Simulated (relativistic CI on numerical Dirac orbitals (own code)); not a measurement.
## Sensitivity of the levels of Bh³⁴⁺ to α and to the nuclear radius

Calculated at this level of theory: Dirac-Coulomb-Breit CI, orbitals from a KLI potential per configuration, derivatives by finite differences, unscaled Slater integrals, QED left out (own radial code, finite nucleus).

CI space (outside the closed core [Kr] 4d10 4f14): 5s²5p⁶5d⁵, 5s²5p⁶5d⁴5f, 5s²5p⁴5d⁷, 5s²5p⁶5d⁴6s, 5s5p⁶5d⁶, 5s²5p⁶5d³6s², 5p⁶5d⁷, 5p⁶5d⁵6s². Levels of other configurations are missing.

With x = (α/α₀)² − 1 an excitation energy changes as ω = ω₀ + qx; K = 2q/ω₀ is the relative enhancement. Terms are leading LS components, so labels can repeat. The field-shift factor is F = δν/δ⟨r²⟩ for the transition from the lowest level.

Lowest level 5s²5p⁶5d⁵ ²D5/2.

| Level | ω₀ (cm⁻¹) | q (cm⁻¹) | K | F (GHz/fm²) |
| --- | --- | --- | --- | --- |
| 5s²5p⁶5d⁵ ⁶S5/2 | 202177 | 239000 | 2.36 | 64.9 |
| 5s²5p⁶5d⁵ ⁴G7/2 | 232984 | 236300 | 2.03 | 65 |
| 5s²5p⁶5d⁵ ⁴D3/2 | 234745 | 237700 | 2.03 | 63 |
| 5s²5p⁶5d⁵ ²H11/2 | 241524 | 235100 | 1.95 | 67.7 |
| 5s²5p⁶5d⁵ ²G9/2 | 252529 | 237800 | 1.88 | 66.7 |
| 5s²5p⁶5d⁵ ²D5/2 | 259714 | 239900 | 1.85 | 67.8 |
| 5s²5p⁶5d⁵ ⁴P1/2 | 268126 | 246700 | 1.84 | 66.6 |
| 5s²5p⁶5d⁵ ²F7/2 | 270830 | 238100 | 1.76 | 64.3 |
| 5s²5p⁶5d⁵ ²D3/2 | 311961 | 246900 | 1.58 | 72.2 |
| 5s²5p⁶5d⁵ ⁶S5/2 | 430117 | 474100 | 2.2 | 126 |
| 5s²5p⁶5d⁵ ⁴D7/2 | 454747 | 476300 | 2.09 | 127 |
| 5s²5p⁶5d⁵ ⁴G11/2 | 460968 | 474300 | 2.06 | 131 |
| 5s²5p⁶5d⁵ ⁴G9/2 | 463469 | 475000 | 2.05 | 129 |
| 5s²5p⁶5d⁵ ⁴D1/2 | 469707 | 477500 | 2.03 | 129 |
| 5s²5p⁶5d⁵ ⁴P3/2 | 473580 | 477800 | 2.02 | 129 |
| 5s²5p⁶5d⁵ ²I13/2 | 477972 | 473500 | 1.98 | 134 |
| 5s²5p⁶5d⁵ ²F5/2 | 478201 | 476000 | 1.99 | 130 |
| 5s²5p⁶5d⁵ ²H9/2 | 494399 | 476600 | 1.93 | 131 |
| 5s²5p⁶5d⁵ ²G7/2 | 500294 | 475400 | 1.9 | 132 |
| 5s²5p⁶5d⁵ ⁴F5/2 | 500738 | 476500 | 1.9 | 132 |
| 5s²5p⁶5d⁵ ²D3/2 | 502988 | 474400 | 1.89 | 125 |
| 5s²5p⁶5d⁵ ⁴P1/2 | 516430 | 477100 | 1.85 | 129 |
| 5s²5p⁶5d⁵ ²G7/2 | 520369 | 476500 | 1.83 | 133 |

At this charge energies of transitions that change n are usually good to better than 1 %, and those within a shell (Δn = 0) to a few per cent. Terms inside the open d or f shell come out 10 to 20 % too wide with unscaled integrals.
